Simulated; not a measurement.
Consider the isomerisation: `CO[Si](N)(F)F` → `N[SiH](F)OCF`.

Isolated molecules relaxed with PBE0-D4/def2-TZVP; ΔE leaves out vibrations. CBS: MP2 limit from def2 TZ/QZ plus the TZ coupled-cluster correction, frozen cores. DFT in def2-TZVPP. Each species was taken in one conformer, which may not be the lowest.

```csv
level,ΔE (kcal/mol)
r2SCAN-D4,48.8
MP2/def2-TZVPP,50.9
SCS-MP2/def2-TZVPP,50.0
MP2/def2-QZVPP,51.7
```

Task: What does CCSD(T)/CBS give? (Best estimate.)

Result: The calculation gave: +50.4 kcal/mol. The listed levels differ from it by -1.6, 0.5, -0.4, 1.3 kcal/mol.

Largest T1 diagnostic among the species: 0.011.

From PBE to PBE0 (25 % exact exchange), in def2-TZVPP and without D4, ΔE moves by +2.0 kcal/mol.

CCSD(T)/CBS has its own doubt, a few kJ/mol and more with outer-core shells, so smaller differences from it don't rank the levels.

Wall times of runs on species here: CCSD(T)/def2-TZVPP single point (2 runs), 5.3 to 5.8 min each. They ran on 4 threads of Arm Neoverse V1 or Arm Neoverse V2. Shared hosts; development build.
